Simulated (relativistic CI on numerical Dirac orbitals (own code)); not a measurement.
Calculated at this level of theory: Dirac-Coulomb-Breit CI, KLI orbitals optimised for each configuration, a model potential for QED, unscaled Slater integrals (own radial code, finite nucleus).

Configurations in the expansion (outside the closed core [Ne]): 3s²3p⁶3d⁵, 3s²3p⁵3d⁶, 3s²3p⁴3d⁷, 3s3p⁶3d⁶, 3p⁶3d⁷, 3s3p⁵3d⁷, 3s²3p⁶3d⁴4s, 3s²3p⁶3d⁴4p, 3s²3p⁴3d⁶4s, 3s²3p⁶3d⁴4d, 3s²3p⁵3d⁵4s, 3s²3p⁴3d⁶4p, 3s²3p⁶3d⁴4f, 3s²3p⁵3d⁵4p, 3s3p⁵3d⁶4s, 3s²3p⁶3d³4s², 3s3p⁵3d⁶4p, 3s²3p⁶3d³4s4p, 3s3p⁶3d⁵4s, 3s²3p⁵3d⁴4s². Levels of other configurations are missing.

At this charge energies of transitions that change n are usually good to better than 1 %, and those within a shell (Δn = 0) to a few per cent.

Outline of the computed level scheme of Cf LXXVI. Lowest level of each configuration: 3s²3p⁶3d⁵ ²D5/2 at 0.000 eV; 3s²3p⁵3d⁶ ⁴G°11/2 at 712.957 eV.

Some strong electric-dipole decays among the lowest 45 levels: 3s²3p⁵3d⁶ ²D°5/2 → 3s²3p⁶3d⁵ ²D5/2 (6.3e+12 s⁻¹); 3s²3p⁵3d⁶ ²P°3/2 → 3s²3p⁶3d⁵ ²D5/2 (5.4e+12 s⁻¹); 3s²3p⁵3d⁶ ⁴D°7/2 → 3s²3p⁶3d⁵ ²D5/2 (1.8e+12 s⁻¹); 3s²3p⁵3d⁶ ⁴D°7/2 → 3s²3p⁶3d⁵ ²D5/2 (5.2e+11 s⁻¹); 3s²3p⁵3d⁶ ²P°3/2 → 3s²3p⁶3d⁵ ²D5/2 (7.6e+10 s⁻¹); 3s²3p⁵3d⁶ ²P°1/2 → 3s²3p⁶3d⁵ ⁴D3/2 (4.0e+10 s⁻¹); 3s²3p⁵3d⁶ ²D°5/2 → 3s²3p⁶3d⁵ ⁴G7/2 (3.4e+10 s⁻¹); 3s²3p⁵3d⁶ ⁴G°11/2 → 3s²3p⁶3d⁵ ²H11/2 (3.2e+10 s⁻¹).

LS names give the leading component of a level, which can be under half, so a name can repeat, a term be missing and a line seem to break the LS rules.

Cost: the calculation behind this took 15 s of wall time on one thread (processor not recorded).
